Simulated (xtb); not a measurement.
xtb was given this input:
```
$ xtb mol.xyz --gfn 2 --uhf 1 --vomega --json

# file mol.xyz
4

Si    -1.84359992     0.03632497     0.38543371
I      0.57775042    -0.01202724    -0.09551073
H     -2.37465293     1.28448625    -0.13593458
H     -2.43572063    -1.15559223    -0.19806885
```

Q: What does this run give for the vertical ionisation energy (with the method's empirical shift), vertical electron affinity (with the method's empirical shift)?

A: 
vertical ionisation energy (with the method's empirical shift): 7.13 eV
vertical electron affinity (with the method's empirical shift): 0.51 eV
